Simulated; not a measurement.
# Abstraction of Cl: CH2ClI + C2H4ClSi → CH2I + C2H4Cl2Si

Species: CH2ClI (chloroiodomethane) `ClCI`, singlet; C2H4ClSi `C=C[SiH]Cl`, doublet; CH2I `[CH2]I`, doublet; C2H4Cl2Si `C=C[SiH](Cl)Cl`, singlet. A radical takes Cl: the energy is the difference in strength between the C–Cl bond broken and the Si–Cl bond made.

Shapes, held fixed at every level: PBE0-D4/def2-TZVP. Flexible molecules stand in one conformer, not always the lowest. Programs: an electronic-structure code. The zero-point and thermal change to 298 K, harmonic and unscaled (PBE0-D4/def2-TZVP), is -6.0 kJ/mol.

```csv
level,kind,ΔH(298 K) (kJ/mol),less CCSD(T)/def2-TZVPP,core time (sum over the molecules)
B3LYP-D4/def2-TZVPP,global hybrid,-130.4,+7.7,22 s
BHLYP-D4/def2-TZVPP,global hybrid,-145.7,-7.6,20 s
wB97M-V/def2-TZVPP,range-separated hybrid,-140.6,-2.5,56 s
wB97X-V/def2-TZVPP,range-separated hybrid,-138.3,-0.2,42 s
MP2/def2-TZVPP,perturbation theory,-146.7,-8.6,–
CCSD(T)/def2-SVP,coupled cluster or CI,-131.8,+6.3,20 s
CCSD(T)/def2-TZVPP,coupled cluster or CI,-138.1,0.0,6 min
```

The highest level, CCSD(T)/def2-TZVPP, gives ΔH(298 K) = -138.1 kJ/mol; the levels span -146.7 to -130.4. The column of differences is taken from that level and isn't an error. No measured value is set beside it here. Spin contamination: C2H4ClSi (⟨S²⟩ up to 0.87). Open shells run unrestricted unless RO is named. For atoms past krypton def2 sets carry core potentials with scalar relativity. Correlated rows may include outer-core shells of I, which these sets cover unevenly. Core time is wall time times threads, on shared x86 and Arm servers, and rough.

Time and hardware: 28 timed runs behind this (inputs of 4 to 9 atoms) took 0.8 to 95 s of wall time each (median 4 s), on 2 to 4 threads of various AMD EPYC, Arm Neoverse and Intel Xeon processors (where recorded). Among them: BHLYP-D4/def2-TZVPP single point (4 runs), 1.1 to 4.1 s each; PBE0-D4/def2-TZVP vibrational analysis (4 runs), 19 to 82 s each. The times give a sense of scale, and aren't a controlled comparison. Some hosts were shared with other jobs. The program was a development build.
